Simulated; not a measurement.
Relative stability

The two ends of one reaction step of CH$_{8}$N$_{2}$Si, closed shell (PBE0-D4/def2-TZVP).

A:

```
12
angstrom
Si 0.0441 0.4432 0.1219
N 1.7149 0.4380 -0.2599
N -0.8016 0.5887 -1.3649
H -0.5903 1.3439 -1.9965
H -0.0860 1.5901 1.0733
C -0.6484 -1.0780 0.9558
H 2.1134 -0.2409 -0.8873
H 2.3930 0.7969 0.3903
H -1.7644 0.3049 -1.4378
H -0.1442 -1.2524 1.9096
H -0.5132 -1.9660 0.3326
H -1.7172 -0.9682 1.1630
```

B:

```xyz
12
angstrom
Si -0.4505 0.4941 0.1116
N 1.3649 0.4404 -0.5671
N -1.0540 0.8609 -1.3430
H 1.0773 0.6464 -1.5328
H -0.2429 1.4873 1.2268
C -0.5871 -1.1709 0.9663
H 1.8461 -0.4512 -0.5179
H 1.9734 1.1731 -0.2178
H -2.0119 1.0642 -1.5712
H 0.1539 -1.2942 1.7629
H -0.4939 -1.9949 0.2535
H -1.5753 -1.2551 1.4286
```

Basis: def2-TZVPP; cores frozen in the correlated methods. B3LYP uses VWN-RPA correlation.

(1) Which structure is lower at CCSD(T), and by how much? (An estimate is asked for; the value comes from the calculation.)

No T1 diagnostic of these runs exceeds 0.013.

Answers

(1) The calculation gives: A, by 2.050 eV (electronic energy, against the other). By their contacts, A is CH₈N₂Si ([CH3][SiH]([NH2])[NH2]) and B is CH₈N₂Si ([CH3][SiH]([NH])[NH3]).

All methods give the same order:

```
      method  E(B) − E(A) (eV)
       SPW92             1.859
      PBE-D4             1.871
     BLYP-D4             1.902
   r2SCAN-D4             2.002
      B97M-V             2.019
     PBE0-D4             2.027
    B3LYP-D4             2.033
  r2SCAN0-D4             2.101
    BHLYP-D4             2.197
CAM-B3LYP-D4             2.113
     wB97X-V             2.112
     wB97M-V             2.061
      B2PLYP             2.038
    PBE-QIDH             2.093
  RPA on PBE             2.017
          HF             2.388
         MP2             2.028
        CCSD             2.123
     CCSD(T)             2.050
```

Labels in which every atom is bracketed show which atoms are joined, not bond orders.

For scale, one of the runs: CCSD(T)/def2-TZVPP, 247 basis functions, launched by `dft run in.yaml --threads 4 --pin off --events-out ev --progress --plain --max-ram 9574MiB`. Hardware: 4 CPU threads of an Intel Xeon 6975P-C, shared host. Wall time 29 s; peak host memory 5.6 GiB.
